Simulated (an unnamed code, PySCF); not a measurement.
This PySCF input computes a SVWN5/def2-TZVPD energy:

```python
from pyscf import gto, scf, dft

mol = gto.M(
    atom='''
    Ga   -0.00000000   -0.00000000   -0.80876693
    P     0.00000000    0.00000000    1.67145166
    ''',
    basis='def2-tzvpd',
    charge=0,
    spin=2,
    symmetry='C2v',
    verbose=4,
)

mf = dft.UKS(mol, xc='svwn').density_fit(auxbasis='def2-universal-jkfit')
mf.grids.level = 3
mf.conv_tol = 1e-9
mf.max_cycle = 100
mf.max_memory = 1500
mf.kernel()
if not mf.converged:
    mf = mf.newton()
    mf.kernel(mf.make_rdm1())
mf.analyze()
```

Question: Write the same calculation for the unnamed code and say what it gives.

Answer: 
Unnamed-code input:
```yaml
crystal:
  periodic: [false, false, false]
  atoms:
    - {symbol: Ga, position_ang: [-0.00000000, -0.00000000, -0.80876693]}
    - {symbol: P, position_ang: [0.00000000, 0.00000000, 1.67145166]}
basis:
  gaussian:
    orbitals: def2-TZVPD
hamiltonian:
  xc: {name: SVWN5}
magnetization: {spin_polarized: true, initial_magnetization: 2}
output: {forces: true}
```
It gives -2261.87227 Eh, and PySCF -2261.87230 Eh, a difference of 0.03 mEh, from the treatment of integrals and grids.
